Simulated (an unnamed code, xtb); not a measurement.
Molecule: SeCl, charge 1, multiplicity 1. This is an excited singlet: at this geometry the triplet lies 1.04 eV lower at CCSD(T)/CBS(def2-TZVPPD,def2-QZVPPD). SMILES: Cl[Se+]

Atoms: Se1, Cl2. Bonds: Se1-Cl2.

Optimised bond lengths (Å) and angles (degrees) at several levels: GFN-FF with xtb; GFN1-xTB with xtb; HF/def2-TZVP with the unnamed code; SVWN5/def2-TZVP with the unnamed code; PBE0/def2-TZVP with the unnamed code; wB97X-V/def2-TZVP with the unnamed code; MP2/def2-TZVP with the unnamed code.

```
coordinate  GFN-FF  GFN1-xTB  HF/def2-TZVP  SVWN5/def2-TZVP  PBE0/def2-TZVP  wB97X-V/def2-TZVP  MP2/def2-TZVP
----------  ------  --------  ------------  ---------------  --------------  -----------------  -------------
Se1-Cl2      2.230     2.009         2.005            2.025           2.019              2.009          2.021
```
